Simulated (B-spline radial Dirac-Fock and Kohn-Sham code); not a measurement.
**Electron momentum distribution of Pu³³⁺: Compton profiles**

System: plutonium as Pu³³⁺, configuration [Kr] 4d10 4f14 5s1.

The run's input, task.json:

```json
{"items": [{
  "Z": 94,
  "q": 33,
  "cfg": [[1, 0, 2], [2, 0, 2], [2, 1, 6], [3, 0, 2], [3, 1, 6], [3, 2, 10], [4, 0, 2], [4, 1, 6], [4, 2, 10], [4, 3, 14], [5, 0, 1]],
  "A": 244,
  "rrms": 5.8948,
  "do": ["scatter"],
  "s": [0.0, 0.08, 0.1, 0.11, 0.13, 0.16, 0.18, 0.22, 0.25, 0.3, 0.35, 0.41, 0.49, 0.57, 0.67, 0.79, 0.92, 1.08, 1.27, 1.5, 1.76, 2.06, 2.42],
  "pz": [0, 0.1, 0.14, 0.2, 0.29, 0.41, 0.58, 0.83, 1.2, 1.7, 2.4, 3.4, 4.8, 6.8, 9.7, 14.0, 20.0, 28.0, 40.0, 57.0, 80.0],
  "hv_scatter": [2000, 5000, 8047.8, 10000, 17479.3, 30000, 100000, 1000000]
}]}
```

Run with: `python xray_run.py task.json out`

Calculated with a radial B-spline solver, using the impulse approximation on Dirac-Fock orbitals of the configuration average with a finite nucleus. pz is in atomic units of momentum; subshell profiles are per electron, for a selection of subshells; open shells are spread over both j values by their weights.

```
  pz   J total   J 2p1/2   J 2p3/2   J 4s1/2   J 5s1/2
   0     2.736    0.0124    0.0148     0.110     0.189
0.41     2.726    0.0124    0.0148     0.108     0.182
0.58     2.717    0.0124    0.0148     0.107     0.176
0.83     2.698    0.0124    0.0148     0.105     0.163
 1.2     2.662    0.0124    0.0148    0.0997     0.139
 1.7     2.601    0.0124    0.0148    0.0907     0.102
 2.4     2.508    0.0124    0.0148    0.0753    0.0594
 3.4     2.372    0.0124    0.0148    0.0523    0.0307
 4.8     2.146    0.0123    0.0148    0.0273    0.0269
 6.8     1.716    0.0123    0.0148    0.0132    0.0153
 9.7     1.125    0.0122    0.0146    0.0117   0.00409
  14    0.6208    0.0118    0.0138   0.00566   0.00286
  20    0.3143    0.0107    0.0119   0.00129  0.000498
  28    0.1502   0.00852   0.00848   0.00105  0.000354
  40   0.06175   0.00509   0.00416  0.000277  9.94e-05
  57   0.02357   0.00211   0.00130  4.04e-05  1.32e-05
  80  0.009254  0.000647  0.000281  3.43e-05  1.10e-05
```

J(0) = 2.736. The 4f7/2 subshell gives the largest part, 13 %.

Mean momentum ⟨p⟩ by subshell (a.u.): 1s1/2 116, 2s1/2 41.2, 2p1/2 53.4, 2p3/2 42.4, 3s1/2 20.4, 3p1/2 24.3, 3p3/2 21.0, 3d3/2 25.2, 3d5/2 24.2, 4s1/2 11.0, 4p1/2 12.4, 4p3/2 11.1, 4d3/2 12.6, 4d5/2 12.2, 4f5/2 13.5, 4f7/2 13.3, 5s1/2 6.55.
